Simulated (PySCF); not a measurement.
Cl2FGa, singlet, geometry from GFN2-xTB (such geometries of metal compounds can be far from the true shape); M062X/6-31G, ddCOSMO(water) run with PySCF.

Here is a job for PySCF.
```python
from pyscf import gto, scf, dft, solvent

mol = gto.M(
    atom='''
Ga    0.17122245   -0.03872298   -0.01887444
F     1.88590453   -0.42650859   -0.20788970
Cl   -0.64448431   -0.64260975    1.79302291
Cl   -0.66616491    0.93902091   -1.64854557
''',
    basis='6-31g',
    verbose=4,
)

mf = dft.RKS(mol)
mf.xc = 'm062x'
mf = mf.ddCOSMO()
mf.with_solvent.eps = 78.3553
mf.kernel()
```

It wrote (shortened):

```
PySCF version 2.14.0

[INPUT] verbose = 4
[INPUT] num. atoms = 4
[INPUT] num. electrons = 74
[INPUT] charge = 0
[INPUT] spin (= nelec alpha-beta = 2S) = 0
[INPUT] symmetry False subgroup None
[INPUT] Mole.unit = angstrom
[INPUT] Symbol           X                Y                Z      unit          X                Y                Z       unit  Magmom
[INPUT]  1 Ga     0.171222450000  -0.038722980000  -0.018874440000 AA    0.323563536877  -0.073175826927  -0.035667522355 Bohr   0.0
[INPUT]  2 F      1.885904530000  -0.426508590000  -0.207889700000 AA    3.563843058777  -0.805984424874  -0.392854597118 Bohr   0.0
[INPUT]  3 Cl    -0.644484310000  -0.642609750000   1.793022910000 AA   -1.217898837479  -1.214356432475   3.388322234971 Bohr   0.0
[INPUT]  4 Cl    -0.666164910000   0.939020910000  -1.648545570000 AA   -1.258869233696   1.774492345140  -3.115299631165 Bohr   0.0

nuclear repulsion = 442.527403460954
number of shells = 30
number of NR pGTOs = 204
number of NR cGTOs = 62
basis = 6-31g
ecp = {}

******** <class 'pyscf.solvent._attach_solvent.ddCOSMORKS'> ********
method = ddCOSMORKS
initial guess = minao
damping factor = 0
level_shift factor = 0
DIIS = <class 'pyscf.scf.diis.CDIIS'>
diis_start_cycle = 1
diis_space = 8
diis_damp = 0
SCF conv_tol = 1e-09
SCF conv_tol_grad = None
SCF max_cycles = 50
direct_scf = True
direct_scf_tol = 1e-13
XC library pyscf.dft.libxc version 7.1.2
    S. Lehtola, C. Steigemann, M. J. T. Oliveira, and M. A. L. Marques,  SoftwareX 7, 1–5 (2018)
XC functionals = m062x
    Y. Zhao and D. G. Truhlar,  Theor. Chem. Acc. 120, 215 (2008)
    Y. Zhao and D. G. Truhlar,  Theor. Chem. Acc. 120, 215 (2008)
radial grids:
    Treutler-Ahlrichs [JCP 102, 346 (1995); DOI:10.1063/1.469408] (M4) radial grids

becke partition: Becke, JCP 88, 2547 (1988); DOI:10.1063/1.454033
pruning grids: <function nwchem_prune>
grids dens level: 3
symmetrized grids: False
atomic radii adjust function: <function treutler_atomic_radii_adjust>
small_rho_cutoff = 0
******** <class 'pyscf.solvent.ddcosmo.ddCOSMO'> ********
lebedev_order = 17 (110 grids per sphere)
lmax = 6
eta = 0.1
eps = 78.3553
frozen = False
equilibrium_solvation = False
radial grids:
    Treutler-Ahlrichs [JCP 102, 346 (1995); DOI:10.1063/1.469408] (M4) radial grids

becke partition: Becke, JCP 88, 2547 (1988); DOI:10.1063/1.454033
pruning grids: <function nwchem_prune>
grids dens level: 3
symmetrized grids: False
atomic radii adjust function: <function treutler_atomic_radii_adjust>
Set gradient conv threshold to 3.16228e-05
Initial guess from minao.
tot grids = 72928
tot grids = 72926
ddCOSMO E_diel = -0.000613993676165991
Solvent Energy = -0.000613993676165991
init E= -2944.47638417844
  HOMO = -0.41029046663915  LUMO = -0.0694115930079535  gap/eV = 9.27579
ddCOSMO E_diel = -0.0268716051054898
Solvent Energy = -0.0268716051054898
cycle= 1 E= -2944.65389795212  delta_E= -0.178  |g|= 0.633  |ddm|= 2.36
  HOMO = -0.339762286503282  LUMO = -0.054058586646367  gap/eV = 7.77439
ddCOSMO E_diel = -0.00588955667981754
Solvent Energy = -0.00588955667981754
cycle= 2 E= -2944.63387500441  delta_E= 0.02  |g|= 0.826  |ddm|= 1.62
  HOMO = -0.402373892851874  LUMO = -0.0523389739121796  gap/eV = 9.52494
ddCOSMO E_diel = -0.0129714089788069
Solvent Energy = -0.0129714089788069
cycle= 3 E= -2944.75322973461  delta_E= -0.119  |g|= 0.0664  |ddm|= 0.716
  HOMO = -0.412233324728442  LUMO = -0.0484599616885197  gap/eV = 9.89878
ddCOSMO E_diel = -0.01362963060512
Solvent Energy = -0.01362963060512
cycle= 4 E= -2944.75439508241  delta_E= -0.00117  |g|= 0.0155  |ddm|= 0.113
  HOMO = -0.40848974393478  LUMO = -0.0463371715210306  gap/eV = 9.85467
ddCOSMO E_diel = -0.0135133679710777
Solvent Energy = -0.0135133679710777
cycle= 5 E= -2944.75446986349  delta_E= -7.48e-05  |g|= 0.00371  |ddm|= 0.0244
  HOMO = -0.408801274164773  LUMO = -0.0463640003019044  gap/eV = 9.86242
ddCOSMO E_diel = -0.013510442614212
Solvent Energy = -0.013510442614212
cycle= 6 E= -2944.75447277004  delta_E= -2.91e-06  |g|= 0.00162  |ddm|= 0.00466
  HOMO = -0.408866034627996  LUMO = -0.0464898180372111  gap/eV = 9.86076
ddCOSMO E_diel = -0.0135003425315769
Solvent Energy = -0.0135003425315769
cycle= 7 E= -2944.75447321321  delta_E= -4.43e-07  |g|= 0.0002  |ddm|= 0.00164
  HOMO = -0.408850163819303  LUMO = -0.0464504734138202  gap/eV = 9.86140
ddCOSMO E_diel = -0.0135023215231527
Solvent Energy = -0.0135023215231527
cycle= 8 E= -2944.75447323768  delta_E= -2.45e-08  |g|= 2.83e-05  |ddm|= 0.000604
  HOMO = -0.408852237716082  LUMO = -0.0464571442008865  gap/eV = 9.86127
ddCOSMO E_diel = -0.0135016591822592
Solvent Energy = -0.0135016591822592
cycle= 9 E= -2944.75447323853  delta_E= -8.49e-10  |g|= 6.01e-06  |ddm|= 0.000105
  HOMO = -0.408851712434509  LUMO = -0.0464565405764543  gap/eV = 9.86127
ddCOSMO E_diel = -0.0135017294573069
Solvent Energy = -0.0135017294573069
Extra cycle  E= -2944.75447323856  delta_E= -2.91e-11  |g|= 3.9e-06  |ddm|= 1.65e-05
converged SCF energy = -2944.75447323856
```
